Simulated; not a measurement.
Wavefunction ladder for C$_{3}$H$_{8}$BCl (`CC(C)BCl`)

Z-matrix (Å, degrees):
```
C
C 1 1.522
H 1 1.093 2 111.0
H 1 1.092 2 111.9 3 120.8
H 1 1.094 2 110.9 3 -119.5
C 2 1.534 1 111.8 3 56.2
B 2 1.558 1 116.9 3 -175.3
H 2 1.106 1 108.4 3 -60.7
H 6 1.092 2 111.9 1 -177.4
H 6 1.093 2 110.7 1 -56.8
H 6 1.094 2 110.9 1 62.3
Cl 7 1.750 2 122.8 1 4.8
H 7 1.195 2 121.5 1 -176.2
```

Total charge 0; spin multiplicity 1. All single points use the PBE0-D4/def2-TZVP geometry. It is one conformer, not always the lowest. Frozen core, restricted reference. CBS rows extrapolate triple and quadruple zeta; past MP2 they add the triple-zeta difference.

```tsv
basis	HF (Eh)	MP2 corr.	CCSD corr.	(T)	CCSD(T) total
def2-SVP	-602.24036	-0.65182	-0.71647	?	?
def2-TZVPP	-602.54992	-0.81982	-0.87943	?	?
def2-QZVPP	-602.56928	?	–	–	–
CBS(def2)	-602.57195	-0.92167	?	as TZ	?
```

**Question.** Fill in the withheld values. (Best estimate.)

**Answer.** The calculation gave: def2-SVP (T): -0.02035; def2-SVP CCSD(T) total: -602.97718; def2-TZVPP (T): -0.03544; def2-TZVPP CCSD(T) total: -603.46479; def2-QZVPP MP2 corr.: -0.87833; CBS(def2) CCSD corr.: -0.98129; CBS(def2) CCSD(T) total: -603.58868.

Wall times of runs on this molecule (13 atoms): PBE0-D4/def2-SVP single point, 1.1 s; CCSD(T)/def2-SVP single point, 6.5 s; PBE0-D4/def2-TZVP relaxation, 49 s; CCSD(T)/def2-TZVPP single point, 3.3 min. They ran on 4 threads of Arm Neoverse V1. The hosts were shared with other jobs. The program was a development build.
